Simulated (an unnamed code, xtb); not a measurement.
Ranking isomers of C5H9FSe

10 gas-phase structures of C5H9FSe, from a drawn sample of its isomers (lower ones may exist). Each was relaxed with GFN2-xTB; where two conformers were screened, the lower at r2SCAN-D4/def2-SVP is listed:

A. `C[C@@H]1CC[C@@H](F)[Se]1`, a singlet
B. `C[C@@H]1CC[Se][C@H]1F`, a singlet
C. `C[C@@H]1C[Se][C@@]1(C)F`, a singlet
D. `C/C(=C\F)[C@H](C)[SeH]`, a singlet
E. `C[C@@]1([SeH])CC[C@H]1F`, a singlet
F. `C[C@@H]1C[Se][C@]1(C)F`, a singlet
G. `FC1CC[Se]CC1`, a singlet
H. `F[C@@H]1CCC[Se]C1`, a singlet
I. `CC(=[Se])C[C@H](C)F`, a singlet
J. `FC[C@@H]1CCC[Se]1`, a singlet

Estimate their order in r2SCAN-D4/def2-SVP energy at these geometries, lowest first.

Calculated order at r2SCAN-D4/def2-SVP: A (0.000), B (0.003), J (0.099), G (0.107), H (0.139), C (0.476), F (0.490), I (0.596), D (0.807), E (0.889) eV. Less than 1 kcal/mol parts A and B; J and G; G and H; C and F, so the order within those pairs means little.

Energies above the lowest of each column, in eV; the last columns are at PBE0-D3(BJ)/def2-SVP geometries and were run for some of them only (a dash: not run or not comparable):

| structure | GFN2-xTB | HF/STO-3G | r2SCAN-D4/def2-SVP | PBE0-D3(BJ)/def2-SVP | CCSD(T)/def2-SVP + ΔMP2/def2-TZVPP |
| --- | --- | --- | --- | --- | --- |
| A | 0.038 | 0.036 | 0.000 | 0.001 | 0.000 |
| B | 0.000 | 0.000 | 0.003 | 0.000 | 0.001 |
| J | 0.100 | 0.155 | 0.099 | 0.068 | 0.050 |
| G | 0.132 | 0.179 | 0.107 | 0.085 | 0.116 |
| H | 0.190 | 0.183 | 0.139 | 0.116 | 0.172 |
| C | 0.411 | 0.701 | 0.476 | 0.478 | – |
| F | 0.454 | 0.666 | 0.490 | – | – |
| I | 0.566 | 1.962 | 0.596 | – | – |
| D | 0.986 | 2.073 | 0.807 | – | – |
| E | 0.600 | 1.280 | 0.889 | – | – |

CCSD(T)/def2-SVP + ΔMP2/def2-TZVPP has A and B within 1 kcal/mol of each other at the bottom, and every level picks one of them. Flexible structures stand in one conformer each, not always the lowest. Frequencies (GFN2-xTB) were run for A, B, G, H, J alone. ΔMP2 is the change of the MP2 energy from the smaller to the larger basis.

Over these structures GFN2-xTB departs from r2SCAN-D4/def2-SVP by 0.073 eV on average once a common shift is removed. The r2SCAN-D4/def2-SVP energy: about 3.3 s on a shared host (unnamed code).

Hardware used for the timed runs behind this: 4 threads of Arm Neoverse V1. The machines were shared, and the unnamed code was a development build.
